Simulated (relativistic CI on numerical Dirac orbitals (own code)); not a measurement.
**Radial parameters of Hs XLIX**

Computed by Dirac-Coulomb-Breit CI, orbitals from a KLI potential per configuration, model QED, unscaled Slater integrals (own radial code, finite nucleus).

Slater integrals F^k, G^k are unscaled and averaged over j, outside the closed core [Kr]; ζ comes from projecting the Hamiltonian with its Breit term on Σ l·s of the shell.

- 4d¹⁰4f¹³5s: ζ(4f) = 70463, G^3(4f,5s) = 60810 cm⁻¹; <r>(4f) = 0.2546, <r^2>(4f) = 0.074, <r>(5s) = 0.4439, <r^2>(5s) = 0.2202 (bohr units).
- 4d¹⁰4f¹²5s²: F^2(4f,4f) = 416930, F^4(4f,4f) = 272570, F^6(4f,4f) = 199590, ζ(4f) = 71364 cm⁻¹; <r>(4f) = 0.2533, <r^2>(4f) = 0.07323 (bohr units).
- 4d¹⁰4f¹³5p: ζ(4f) = 70591, F^2(4f,5p) = 170390, G^2(4f,5p) = 50288, G^4(4f,5p) = 48183, ζ(5p) = 1.1983e+06 cm⁻¹; <r>(4f) = 0.2544, <r^2>(4f) = 0.07392, <r>(5p) = 0.4821, <r^2>(5p) = 0.2612 (bohr units).

Averages of the first 10 configurations, taken without configuration mixing, which lowers the lowest level and can move excited configurations by several eV; other configurations of the list can lie among them:

| Configuration | Parity | States | Average energy above the lowest level (eV) |
| --- | --- | --- | --- |
| 4d¹⁰4f¹⁴ | even | 1 | 0.1 |
| 4d¹⁰4f¹³5s | odd | 28 | 374.7 |
| 4d¹⁰4f¹²5s² | even | 91 | 765.7 |
| 4d¹⁰4f¹³5p | even | 84 | 628.2 |
| 4d¹⁰4f¹²5s5p | odd | 1092 | 1014.8 |
| 4d⁹4f¹⁴5s | even | 20 | 896.8 |
| 4d¹⁰4f¹³5d | odd | 140 | 884.2 |
| 4d⁹4f¹³5s² | odd | 140 | 1283.8 |
| 4d¹⁰4f¹²5p² | even | 1365 | 1273.4 |
| 4d¹⁰4f¹²5s5d | even | 1820 | 1274.7 |

Cost: the run behind this took 2.6 s of wall time on one thread (processor not recorded).
